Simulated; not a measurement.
The same redistribution along the group F, Cl, Br.

Program: an electronic-structure code. Geometries: PBE0-D4/def2-TZVP. ΔE: electronic, gas phase. CBS: MP2 limit from def2 TZ/QZ plus the TZ coupled-cluster correction, frozen cores. This one scheme is used for every species. Functionals use def2-TZVPP. B3LYP here is the variant with VWN-RPA as its local correlation; programs differ in this. Elements past krypton have def2 core potentials. For Br, In outer-core shells are correlated without core-valence functions, which leaves a few kJ/mol of doubt a bond. Scalar relativity is left out up to krypton. One conformer a species, not always the lowest.

```csv
reaction,PBE-D4 (eV),B3LYP-D4 (eV),CCSD/CBS(def2) (eV)
`CB(N)F` + `[SiH3][SiH2][InH2]` → `CB(N)[SiH2][SiH3]` + `[F][InH2]`,1.05,1.11,1.15
`CB(N)Cl` + `[SiH3][SiH2][InH2]` → `CB(N)[SiH2][SiH3]` + `[Cl][InH2]`,0.11,0.07,0.09
`CB(N)Br` + `[SiH3][SiH2][InH2]` → `CB(N)[SiH2][SiH3]` + `[Br][InH2]`,-0.14,-0.19,-0.16
```

**Question.** Give the CCSD(T)/CBS values in the same order. (Estimate.)

**Answer.** The program gave: 1.11, 0.09, -0.15 eV.

Largest T1 diagnostic: 0.016, for `[F][InH2]`.

Wall-clock times of runs on species here (4 to 15 atoms): PBE-D4/def2-TZVPP single point (8 runs), 0.7 to 3.7 s each; PBE0-D4/def2-TZVP vibrational analysis (7 runs), 5.5 s to 3 min each. They ran on 2 to 4 threads of various AMD EPYC, Arm Neoverse and Intel Xeon processors (where recorded). Some hosts were shared with other jobs. The program was a development build.
